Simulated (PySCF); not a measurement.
A GIAO shielding run with PySCF 2.14 (density fitting, non-relativistic, gas phase) on SMILES CC[SiH2]CN([SiH3])[SiH3], C3H15NSi3:

```
$ OMP_NUM_THREADS=1 python probes_run.py task.json out

{"job": {"kind": "nmr", "xc": "PBE0", "basis": "pcSseg-1"}, "charge": 0, "multiplicity": 1}
C     -3.641531    -0.226463     0.615233
C     -2.431601    -0.608927    -0.227870
Si    -0.808420     0.117270     0.452266
C      0.576076    -0.274055    -0.799992
N      1.914422     0.108507    -0.370817
Si     2.368327     1.766868    -0.585218
Si     2.781911    -1.038945     0.594898
H     -3.762851     0.853445     0.640901
H     -3.519256    -0.575155     1.637612
H     -4.554238    -0.662611     0.211979
H     -2.595094    -0.273850    -1.254092
H     -2.362596    -1.697741    -0.270152
H     -0.935940     1.572067     0.619561
H     -0.506285    -0.483649     1.758571
H      0.359210     0.233882    -1.745283
H      0.577332    -1.346395    -1.018193
H      3.822494     1.819855    -0.488457
H      1.751969     2.644367     0.419674
H      1.901729     2.161938    -1.917775
H      4.169507    -0.593868     0.632503
H      2.644792    -2.341386    -0.065904
H      2.239635    -1.135770     1.957354
```

Hardware: 1 thread of an Arm Neoverse V1, shared host. The job also computes population analyses, field gradients.

Task: How large is the calculation?

Result: 82 electrons, 215 basis functions and 1182 auxiliary functions.

Task: How long does it take, and how much memory does it need?

Result: 42 s of wall time, with 12 SCF cycles and 4 response iterations; peak memory 1.1 GiB. Times on a shared host scatter by some tens of per cent.
